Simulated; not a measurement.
Gas-phase electronic energies from the program, PBE0-D4/def2-TZVP geometries. CCSD(T)/CBS is the MP2 limit (def2-TZVPP, def2-QZVPP) plus CCSD(T) − MP2 in def2-TZVPP, frozen cores. This one scheme is used for every species. DFT in def2-TZVPP. B3LYP here is the variant with VWN-RPA as its local correlation; programs differ in this. Elements past krypton have def2 core potentials. For Br, Sn outer-core shells are correlated without core-valence functions, which leaves a few kJ/mol of doubt a bond. Scalar relativity is left out up to krypton. One conformer a species, not always the lowest.

Reaction (ligand exchange at the Sn–C bond): `C[O][SnH]([CH3])[OH]` + HBr → `C[O][SnH]([OH])[Br]` + CH₄

`C[O][SnH]([CH3])[OH]`:

Cartesian coordinates in Å:
```
C 1.083 1.471 1.425
O 1.031 0.718 0.243
Sn -0.644 -0.082 -0.407
C -0.435 -2.179 -0.597
O -0.812 0.571 -2.249
H 1.889 2.208 1.341
H 1.295 0.841 2.299
H 0.153 2.022 1.631
H -1.886 0.569 0.581
H -0.554 -2.668 0.369
H -1.185 -2.554 -1.293
H 0.559 -2.387 -0.991
H -0.493 1.471 -2.354
```

HBr:

Cartesian coordinates in Å:
```
Br 0.437 -0.331 0.452
H -0.437 0.331 -0.452
```

`C[O][SnH]([OH])[Br]`:

```xyz
10

C    -0.985    0.062    1.446
O     0.275    0.225    0.835
Sn    0.496    0.317   -1.097
O     2.352   -0.168   -1.386
Br   -1.012   -1.400   -2.044
H    -1.607    0.962    1.354
H    -1.543   -0.786    1.034
H    -0.817   -0.125    2.509
H     0.217    1.834   -1.797
H     2.625   -0.921   -0.854
```

CH₄:

Z-matrix (Å, degrees):
```
C
H 1 1.090
H 1 1.090 2 109.5
H 1 1.090 2 109.5 3 -120.0
H 1 1.090 2 109.5 3 120.0
```

CCSD(T)/CBS gives -127.8 kJ/mol.

Problem. Another level gave -127.6 kJ/mol. Which?
A. B3LYP-D4/def2-TZVPP
B. HF/def2-TZVPP
C. PBE-D4/def2-TZVPP
D. CCSD/def2-TZVPP

Solution. C. PBE-D4 -127.6, HF/def2-TZVPP -142.5, B3LYP-D4 -132.0, CCSD/def2-TZVPP -120.4 kJ/mol.

Largest T1 diagnostic among the species: 0.013.

In def2-TZVPP, CCSD(T) changes the Hartree–Fock value by +22.7 kJ/mol (the triples alone add +0.6 kJ/mol) and MP2 changes it by +19.1 kJ/mol.

CCSD(T)/CBS has its own doubt, a few kJ/mol and more with outer-core shells, so smaller differences from it don't rank the levels.

Wall times of runs on species here (2 to 13 atoms): PBE0-D4/def2-TZVP vibrational analysis (2 runs), 1.7 to 3.5 s each on 2 threads; CCSD(T)/def2-TZVPP single point (4 runs), 0.55 to 12 s each on 2 threads, plus one NVIDIA H100 GPU for 2 of the runs; CCSD(T)/def2-QZVPP single point (2 runs), 4.8 to 6.5 s each on 2 threads; PBE0-D4/def2-TZVP relaxation (4 runs), 0.85 s to 2.2 min each on 2 threads, plus one NVIDIA H100 GPU for 2 of the runs. The processor was AMD EPYC 7R13 (where recorded). Some hosts and some GPUs were shared with other jobs. The program was a development build.
